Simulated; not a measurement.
Computed with an electronic-structure code on PBE0-D4/def2-TZVP structures; ΔE is electronic, products minus reactants. CBS: MP2 limit from def2 TZ/QZ plus the TZ coupled-cluster correction, frozen cores. Double bonds are as drawn, so ΔE can hold a change between cis and trans. Functionals use def2-TZVPP. Each species was taken in one conformer, which may not be the lowest.

Reaction (redistribution): `[SiH3]/N=C\N[SiH3]` + `[CH3][Al]([F])[F]` → `[F][Al]([F])[SiH3]` + `C/N=C/N[SiH3]`

`[SiH3]/N=C\N[SiH3]`:

Z-matrix (Å, degrees):
```
Si
N 1 1.696
H 1 1.496 2 117.4
H 1 1.486 2 108.0 3 121.0
H 1 1.486 2 108.0 3 -121.0
C 2 1.256 1 149.5 3 0.4
N 6 1.368 2 128.3 1 0.0
H 6 1.099 2 119.6 1 180.0
Si 7 1.750 6 126.5 2 0.1
H 7 1.008 6 114.5 2 -180.0
H 9 1.484 7 104.1 6 179.8
H 9 1.482 7 111.0 6 61.1
H 9 1.482 7 111.1 6 -61.6
```

`[CH3][Al]([F])[F]`:

```xyz
7

C     0.095   -0.646   -0.628
Al   -0.102    0.717    0.718
F    -0.655    2.219    0.346
F     0.269    0.454    2.298
H     0.471   -1.580   -0.207
H    -0.863   -0.848   -1.115
H     0.785   -0.318   -1.411
```

`[F][Al]([F])[SiH3]`:

Z-matrix (Å, degrees):
```
Si
Al 1 2.431
H 1 1.488 2 109.6
H 1 1.486 2 111.0 3 -120.5
H 1 1.488 2 109.7 3 118.9
F 2 1.644 1 120.8 3 -59.9
F 2 1.643 1 122.2 3 120.1
```

`C/N=C/N[SiH3]`:

Cartesian coordinates in Å:
```
C -1.365 0.958 -1.525
N -0.607 0.208 -0.565
C 0.428 0.732 -0.063
N 1.168 0.040 0.854
Si 0.663 -1.566 1.319
H -0.943 1.953 -1.732
H -1.420 0.408 -2.470
H -2.392 1.088 -1.174
H 0.789 1.737 -0.320
H 1.983 0.493 1.228
H 0.675 -2.504 0.172
H 1.692 -1.984 2.310
H -0.670 -1.563 1.966
```

| species | PBE energy (Eh) |
| --- | --- |
| `[SiH3]/N=C\N[SiH3]` | -731.00828 |
| `[CH3][Al]([F])[F]` | -481.92336 |
| `[F][Al]([F])[SiH3]` | -733.18775 |
| `C/N=C/N[SiH3]` | -479.71767 |

Question: Work out ΔE.

Answer: ΔE = (-733.18775) + (-479.71767) − (-731.00828) − (-481.92336) = 0.02622 Eh = +16.5 kcal/mol. CCSD(T)/CBS gives +20.8 kcal/mol.

Largest T1 diagnostic among the species: 0.014.

From PBE to PBE0 (25 % exact exchange), in def2-TZVPP and without D4, ΔE moves by +1.1 kcal/mol. The D4 term adds +1.6 kcal/mol with B3LYP and +0.9 kcal/mol with PBE0; it sums over pairs of atoms, weighted by their polarisabilities, and B3LYP, whose exchange is more repulsive, gets the larger term.

B3LYP here is the variant with VWN-RPA as its local correlation; programs differ in this.

Wall times of runs on species here (7 to 13 atoms): PBE0-D4/def2-TZVPP single point (4 runs), 1.9 to 3.2 s each; PBE0-D4/def2-TZVP relaxation (4 runs), 16 to 37 s each; PBE0-D4/def2-TZVP vibrational analysis (3 runs), 55 s to 1.9 min each; CCSD(T)/def2-TZVPP single point (4 runs), 32 s to 3.7 min each. They ran on 2 to 4 threads of Arm Neoverse V1 or Intel Xeon 6975P-C (where recorded). Some hosts were shared with other jobs. The program was a development build.
